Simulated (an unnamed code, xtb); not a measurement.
One start relaxed at several levels (xtb for GFN2-xTB, else the unnamed code in def2-TZVP; correlated levels with the program's default frozen cores; the unnamed code runs restricted): Al2Br2, start arrangement: linear.

```xyz
4

Al    -0.3739    -0.7926    -0.8343
Al     0.3739     0.7926     0.8343
Br    -1.1187    -2.3713    -2.4960
Br     1.1187     2.3713     2.4960
```
Charge 0, spin multiplicity 1.

MP2 started from a stationary point reached with PBE-D3(BJ)/def2-TZVP. Bonds are judged by distance (1.2 times the sum of covalent radii, 1.32 for bridging hydrogen, 1.5 where pieces are held stiffly; atoms across a flat four-ring of two O, N, S or halogen bridges, and doubly bridged s-block atoms, are not joined).

```csv
level,first stationary point,lowering from it (kcal/mol),final structure,point group,Al–Br bonds (Å),lowest mode (cm⁻¹),"rough cost (core-s, shared machine)"
GFN2-xTB,minimum,0.0,network as at the start; a linear chain Br–Al–Al–Br [Br][Al][Al][Br],D∞h,2.333,42,-
PBE-D3(BJ),"no bound minimum reached, the pieces drift apart (imaginary modes left, in cm⁻¹: 28i, 28i, 12i, 12i; the symmetry of the start may hold them in an orientation that does not bind)",0.0,separated AlBr + AlBr (closest contact Al···Al 4.4 Å),D∞h,2.337,-,80
MP2,"no bound minimum reached, the pieces drift apart (imaginary modes left, in cm⁻¹: 14i, 14i; the symmetry of the start may hold them in an orientation that does not bind)",0.0,separated AlBr + AlBr (closest contact Al···Al 5.0 Å),D∞h,2.312,-,300 (from a pre-relaxed start)
```

PBE-D3(BJ): Another start of this set ends 13.7 kcal/mol lower at this level ([Al]1<-[Br][Al]<-[Br]1; D2h).
PBE-D3(BJ), MP2: Distances between the pieces and their soft modes are only loosely converged.
MP2: Another start of this set ends 10.4 kcal/mol lower at this level ([Al]1<-[Br][Al]<-[Br]1; D2h).
